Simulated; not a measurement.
The numbers below are computed, except where a source is named.
Species: Rf3+. Configuration: [Rn] 5f14 7p1 (not the ground configuration). Level of theory: Dirac Kohn-Sham, PBE, spin-unpolarised, spherical densities, finite nucleus; open shells are shared between the two j in proportion to 2j + 1; Fermi nuclear charge, rms radius 5.95 fm (estimated from 0.836 A^(1/3) + 0.57 fm) (a radial shooting solver on a logarithmic mesh with Libxc functionals).

Unscreened Slater integrals over Kohn-Sham orbitals (eV). Large and small components are both included.

integral           value
F0(7p3/2,7p3/2)   6.8558
F2(7p3/2,7p3/2)   3.8179
F0(7p3/2,7p1/2)   7.2890
G2(7p3/2,7p1/2)   3.6806
F0(7p3/2,5f7/2)   8.8600
F2(7p3/2,5f7/2)   1.5440
G2(7p3/2,5f7/2)  0.41599
G4(7p3/2,5f7/2)  0.37438
F0(7p3/2,5f5/2)   8.8779
F2(7p3/2,5f5/2)   1.5007
G2(7p3/2,5f5/2)  0.40149
G4(7p3/2,5f5/2)  0.36120
F0(7p1/2,7p1/2)   7.8849
F0(7p1/2,5f7/2)   10.055
G4(7p1/2,5f7/2)  0.47576
F0(7p1/2,5f5/2)   10.079
G2(7p1/2,5f5/2)  0.50687
F0(5f7/2,5f7/2)   26.072
F2(5f7/2,5f7/2)   12.998
F4(5f7/2,5f7/2)   8.5256
F6(5f7/2,5f7/2)   6.2774
F0(5f7/2,5f5/2)   26.442
F2(5f7/2,5f5/2)   13.186
F4(5f7/2,5f5/2)   8.6543
G2(5f7/2,5f5/2)   13.159
G4(5f7/2,5f5/2)   8.6394
G6(5f7/2,5f5/2)   6.3642
F0(5f5/2,5f5/2)   26.827
F2(5f5/2,5f5/2)   13.396
F4(5f5/2,5f5/2)   8.8005

Timing: the run behind this took 0.33 s (wall time) on one thread (processor not recorded).
